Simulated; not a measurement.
Valence configurations of Cn I (all share [Rn]). All-electron calculation, Dirac Kohn-Sham, PBE, spin-unpolarised, spherical densities, finite nucleus; open shells fill j = l - 1/2 first; Fermi nuclear charge, rms radius 6.07 fm (estimated from 0.836 A^(1/3) + 0.57 fm). Program: a radial shooting solver on a logarithmic mesh with Libxc functionals. Energies are relative to 5f14 6d10 7s2; eigenvalues in eV.

valence                E (eV)  e(5f5/2)  e(5f7/2)  e(6d3/2)  e(6d5/2)  e(7p1/2)
5f14 6d10 7s2           0.000   -75.101   -68.786   -10.154    -6.981         -
5f14 6d9 7s2 7p1        4.823   -78.094   -71.776   -12.422    -9.091    -3.713
5f14 6d10 7s1 7p1       6.724   -76.435   -70.120   -11.364    -8.140    -3.414
5f14 6d10 7p2          13.656   -77.648   -71.333   -12.443    -9.171    -4.023
5f13.5 6d10 7s2 7p0.5  34.083   -79.905   -73.514   -11.890    -8.504    -3.240
5f13 6d10 7s2 7p1      70.286   -84.771   -78.302   -13.654   -10.055    -3.753
5f12 6d10 7s2 7p2      149.18   -94.660   -88.035   -17.246   -13.227    -4.752
5f12 6d9.5 7s2 7p2.5   155.37   -97.145   -90.518   -19.271   -15.157    -5.817
5f12 6d7.5 7s2 7p4.5   186.41   -106.52   -99.880   -26.555   -22.064    -9.409

A standard periodic table (an extrapolation for this element) lists [Rn] 5f14 6d10 7s2 as the ground configuration; this level of theory agrees among the configurations tried. The energies are those of spherical spin-averaged densities, not of single terms.

Run times: 9 timed runs behind this needed 0.19 to 0.21 s of wall time each (median 0.21 s), on one thread (processor not recorded).
